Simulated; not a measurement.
FHO3Si2: which of two structures lies lower

We compare a, a singlet given by its coordinates, with b, a singlet given by its coordinates. Both are isolated molecules in the gas phase, relaxed with BLYP-D3(BJ)/def2-SVP.

a (Å):

```yaml
atoms:
  - { symbol: F, position_ang: [3.0158, 1.0206, 2.2716] }
  - { symbol: O, position_ang: [2.4986, 1.4640, -0.6287] }
  - { symbol: O, position_ang: [1.1155, -0.2729, 0.3763] }
  - { symbol: O, position_ang: [0.6370, 2.0752, 0.8206] }
  - { symbol: Si, position_ang: [2.0454, 1.0620, 1.0078] }
  - { symbol: Si, position_ang: [0.7712, 1.1163, -0.6517] }
  - { symbol: H, position_ang: [-0.1253, 1.1545, -1.8193] }
```

Close contacts (Å): F1–Si5 1.59, O2–Si5 1.75, O2–Si6 1.76, O3–Si5 1.75, O3–Si6 1.76, O4–Si5 1.75, O4–Si6 1.76, Si5–Si6 2.09, Si6–H7 1.47.

b (Å):

```xyz
7

F     3.0598   -0.2758   -1.4106
O     0.7733    2.7797    1.3206
O     0.6303    0.7137   -0.7661
O     2.2879    0.3328    1.0982
Si    1.2353    1.4142    0.5492
Si    1.8364   -0.8234   -0.4274
H     0.0816    3.3287    0.8988
```

Close contacts (Å): F1–Si6 1.66, O2–Si5 1.63, O3–Si5 1.61, O3–Si6 1.98, O4–Si5 1.61, O4–Si6 1.97, Si5–Si6 2.51, O2–H7 0.98.

Energies in hartree; the thermal terms are from BLYP-D3(BJ)/def2-SVP harmonic frequencies (ideal gas, rigid rotor, one conformer each, 298.15 K, 1 atm) and include the zero-point energy:

```
                              a           b
E, CCSD(T)/def2-SVP  −903.119060  −903.131388
    E, MP2/def2-SVP  −903.084398  −903.092655
  E, MP2/def2-TZVPP  −904.001754  −904.000882
  zero-point energy     0.023945     0.024467
       H(298 K) − E     0.030786     0.032704
       G(298 K) − E    −0.004836    −0.007489
```

Q: Correct the CCSD(T) difference for the basis set by the MP2 change, then work out ΔE, ΔE₀, ΔH and ΔG for a → b in kJ/mol (1 Eh = 2625.50 kJ/mol) and the equilibrium ratio [b]/[a].

A: 1. Differences b − a: CCSD(T) −0.012328, MP2 in the small set −0.008257, MP2 in the large set +0.000872 Eh.
2. ΔE = −0.012328 + (+0.000872 − (−0.008257)) = −0.003199 Eh = −8.40 kJ/mol.
3. ΔE₀ = ΔE + ΔZPE = −0.003199 + (+0.000522) Eh = −7.03 kJ/mol.
4. ΔH = ΔE + (+0.001918) Eh = −3.36 kJ/mol.
5. ΔG = ΔE + (−0.002653) Eh = −15.36 kJ/mol, so ΔS = (ΔH − ΔG)/T = +40.3 J/(mol K).
6. kT = 0.9442 mEh, so K = [b]/[a] = exp(−ΔG/kT) = exp(+6.20) ≈ 490.

Structure b is favoured at this temperature. An error of 4 kJ/mol in ΔG would change K by a factor of 5. The basis-set step is large, which makes the value less sure. Mirror images and further conformers aren't counted.

Other levels gave ΔE = −47.1 (BLYP-D3(BJ)/def2-SVP); −21.6 (HF/def2-SVP); −21.7 (MP2/def2-SVP); −32.4 (CCSD(T)/def2-SVP) kJ/mol. The correlated steps freeze 14 core orbitals. Programs: an electronic-structure code.

Cost: 10 timed runs behind this (inputs of 7 atoms) took 10 to 83 s of wall time each (median 19 s), on one thread of Arm Neoverse V2. Launch command: `dft run input.yaml --threads 1 --pin off --max-ram 2610MiB --events-out events.jsonl --progress --plain --runs-dir runs`. The hosts were shared, so the times are rough. The program was a development build.
